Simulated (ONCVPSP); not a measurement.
# Building the ONCV potential for I (Z = 53) (BLYP, scalar-relativistic).

| Quantity | Value |
| --- | --- |
| Element | iodine (I) |
| Generator | ONCVPSP 4.0.1 |
| Type | optimised norm-conserving Vanderbilt (ONCV) |
| Functional | BLYP |
| Relativity | scalar-relativistic |
| Frozen core | [Kr] |
| Valence charge | 17 |
| Reference configuration | 4d10 5s2 5p3 (charge +2) |
| Partial waves | 5s: rc 0.70 bohr, ncon 3, nbas 6, qcut 10.6 1/bohr, 2 projectors, debl 4 Ha; 5p: rc 1.70 bohr, ncon 4, nbas 7, qcut 4.2 1/bohr, 1 projector; 4d: rc 1.30 bohr, ncon 5, nbas 10, qcut 9.5 1/bohr, 2 projectors, debl 1.7 Ha |
| Local potential | polynomial inside 0.60 bohr (lpopt 5, dvloc0 0 Ha) |
| Core correction | none |

Problem. Is a potential produced?

Solution. No. ONCVPSP 4.0.1 stopped with "ERROR pspot: first pseudo wave function has node, program will stop": the optimised pseudo-wave of the first projector has a node, so the radial equation cannot be inverted for a potential. The 5s radius of 0.70 bohr lies inside the outermost node of the all-electron wave at 0.88 bohr. It happened in the s channel.

Timing: the ONCVPSP run behind this lasted 0.18 s of wall time on one thread (processor not recorded).
